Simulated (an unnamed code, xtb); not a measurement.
Relative energy of two structures of CHClFGe

We compare a, a doublet given by its coordinates, with b, a doublet given by its coordinates. Both are isolated molecules in the gas phase, relaxed with PBE0-D3(BJ)/def2-SVP.

a (Å):

```xyz
5

C     0.1250   -0.8093    0.1505
Cl   -0.2004   -1.7123   -1.2579
F     0.2395    1.2444    1.9174
Ge   -0.4170    1.0750    0.2865
H     0.6474   -1.3873    0.9262
```

Close contacts (Å): C1–Cl2 1.70, C1–Ge4 1.97, F3–Ge4 1.77, C1–H5 1.10.

b (Å):

```xyz
5

C    -1.1258    0.7366    2.4928
Cl   -1.0622   -0.9141    2.8863
F    -2.5952   -0.0714    0.2965
Ge   -2.0368    1.4791    0.9129
H    -0.5956    1.3615    3.2263
```

Close contacts (Å): C1–Cl2 1.70, C1–Ge4 1.97, F3–Ge4 1.76, C1–H5 1.10.

Problem. Estimate E(b) − E(a) at the level CCSD(T)/def2-SVP + ΔMP2/def2-TZVPP.

Solution. Too close to call at this level: CCSD(T)/def2-SVP + ΔMP2/def2-TZVPP gives E(b) − E(a) = +0.81 kcal/mol.

How the difference moves with the method:

| level | geometry | E(b) − E(a) (kcal/mol) | departure from the last row (kcal/mol) | job, with rough time for the two |
| --- | --- | --- | --- | --- |
| PBE0-D3(BJ)/def2-SVP | PBE0-D3(BJ)/def2-SVP | +0.99 | +0.18 | optimisation, 89 s |
| HF/def2-SVP | PBE0-D3(BJ)/def2-SVP | +1.76 | +0.95 | part of the CCSD(T) run |
| MP2/def2-SVP | PBE0-D3(BJ)/def2-SVP | +1.01 | +0.21 | part of the CCSD(T) run |
| CCSD(T)/def2-SVP | PBE0-D3(BJ)/def2-SVP | +1.05 | +0.24 | single point |
| CCSD(T)/def2-SVP + ΔMP2/def2-TZVPP | PBE0-D3(BJ)/def2-SVP | +0.81 |  | single point, 77 s |

The largest departure from CCSD(T)/def2-SVP + ΔMP2/def2-TZVPP is that of HF/def2-SVP, 0.95 kcal/mol. Levels run at GFN2-xTB geometries aren't shown. The last row adds to CCSD(T) the change of the MP2 difference between the two basis sets, here −0.24 kcal/mol.

With harmonic frequencies from PBE0-D3(BJ)/def2-SVP (ideal gas, rigid rotor, one conformer each, 298.15 K, 1 atm): on the last row, ΔE + ΔZPE = +0.95, ΔH = +0.89, ΔG = +1.01 kcal/mol.

Open shells are spin-unrestricted. The correlated steps freeze 16 core orbitals; the filled d shell of Ge is correlated, in a basis made for valence electrons. Run with the unnamed code; the last row on 1 thread of Arm Neoverse V1 on a shared host.

Run times: 13 timed runs behind this (inputs of 5 atoms), on one thread of Arm Neoverse V1. The machines were shared, so the times are rough. The unnamed code was a development build.
